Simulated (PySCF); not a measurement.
CrFO2, doublet, geometry from GFN2-xTB (such geometries of metal compounds can be far from the true shape) (the multiplicity is a formal guess) (core potentials on Cr).

Input for PySCF:
```python
from pyscf import gto, scf, dft

mol = gto.Mole()
mol.atom = '''
    Cr    0.02076939   -0.01910847    0.01855706
    O     1.47023574   -0.30501994   -0.40978795
    O    -0.42309097   -0.65838513    1.34539195
    F    -0.98618039    0.90731598   -0.88113348
'''
mol.basis = 'lanl2dz'
mol.ecp = {'Cr': 'lanl2dz'}
mol.spin = 1
mol.verbose = 4
mol.build()

mf = dft.UKS(mol)
mf.xc = 'pbe'
mf = mf.density_fit(auxbasis='def2-universal-jkfit')
mf.kernel()
```

Task: What does this run give for the dipole moment, <S^2>, Mulliken (on the basis functions themselves) charges in atom order, total energy, nuclear repulsion energy?

Result: 
- dipole moment: 0.68 D
- <S^2>: 0.760
- Mulliken (on the basis functions themselves) charges in atom order: Cr1 0.76, O2 -0.24, O3 -0.24, F4 -0.29
- total energy: -336.4282 Eh
- nuclear repulsion energy: 158.1878 Eh

These values belong to the state on which the SCF converged, which isn't shown to be the lowest.
